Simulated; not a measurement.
Results of a calculation; reference values are marked as such.
Kinetic energies: the exact non-interacting value of the Kohn-Sham orbitals and orbital-free approximations, in hartree. Species: Al2+ [Ne] 3s1; Ti4+ [Ar]; Lu2+ [Xe] 4f14 6s1; Rf11+ [Rn] 5f7. Level of theory: non-relativistic Kohn-Sham, exchange-only B88, spin-polarised, spherical densities, point nucleus (a radial shooting solver on a logarithmic mesh with Libxc functionals). Every spin shell is full or empty, so the densities are truly spherical. Functionals are evaluated on that one density, not self-consistently.

\begin{tabular}{lrrrr}
functional & Al2+ & Ti4+ & Lu2+ & Rf11+ \\ \hline
exact & 241.033 & 845.172 & 13851.9 & 34298.2 \\
Thomas-Fermi & 222.41 & 787.14 & 13178 & 32844 \\
TF + vW & 379.06 & 1255.1 & 18290 & 43976 \\
TF + vW/9 & 239.82 & 839.14 & 13746 & 34081 \\
TF + vW/5 & 253.74 & 880.73 & 14201 & 35070 \\
LC94 & 241.36 & 845.34 & 13846 & 34311 \\
APBEK & 241.67 & 846.27 & 13850 & 34316 \\
revAPBEK & 242.66 & 848.80 & 13870 & 34357 \\
Pearson & 236.60 & 833.24 & 13723 & 34037 \\
LKT & 321.50 & 1074.2 & 16153 & 39256 \\
PG1 & 306.73 & 1028.8 & 15646 & 38154 \\
DePristo-Kress & 241.10 & 844.89 & 13817 & 34230 \\
Ernzerhof & 241.69 & 843.52 & 13777 & 34144 \\
\end{tabular}

Run times: 4 timed runs behind this needed 0.17 to 0.44 s of wall time each, on one thread (processor not recorded).
